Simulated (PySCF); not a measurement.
Nuclear repulsion and electron count by hand

System: CrF$_{2}$O$_{2}$, singlet, at a GFN2-xTB geometry (such geometries of metal compounds can be far from the true shape). Level: WB97M-V/def2-SVPD in PySCF. Sums are taken with unrounded values, so a last digit can differ.

Coordinates (Å):

```
atom         x         y         z
----  --------  --------  --------
Cr1    0.05210  -0.00918   0.01712
O2     1.23512  -0.33446  -0.92729
O3     0.50206   0.02829   1.49812
F4    -0.56708   1.48699  -0.39379
F5    -1.11601  -1.19036  -0.15927
```

**Question.** Work out the nuclear repulsion energy and the numbers of alpha and beta electrons.

**Answer.** In atomic units each pair adds Z_i Z_j / r_ij, with r in bohr (1 bohr = 0.529177 Å).
| pair | r (Å) | r (bohr) | Z_i Z_j | term (Eh) |
|---|---|---|---|---|
| Cr1-O2 | 1.5483 | 2.9259 | 192 | 65.6215 |
| Cr1-O3 | 1.5483 | 2.9259 | 192 | 65.6215 |
| Cr1-F4 | 1.6706 | 3.1569 | 216 | 68.4215 |
| Cr1-F5 | 1.6706 | 3.1569 | 216 | 68.4215 |
| O2-O3 | 2.5596 | 4.8370 | 64 | 13.2315 |
| O2-F4 | 2.6173 | 4.9460 | 72 | 14.5573 |
| O2-F5 | 2.6173 | 4.9460 | 72 | 14.5573 |
| O3-F4 | 2.6173 | 4.9460 | 72 | 14.5573 |
| O3-F5 | 2.6173 | 4.9460 | 72 | 14.5573 |
| F4-F5 | 2.7431 | 5.1837 | 81 | 15.6259 |
The sum is 355.1728 Eh; PySCF gives 355.1728 Eh. The atomic numbers add up to 58, so at charge +0 there are 58 electrons; multiplicity 1 means 0 unpaired, so 29 alpha and 29 beta.
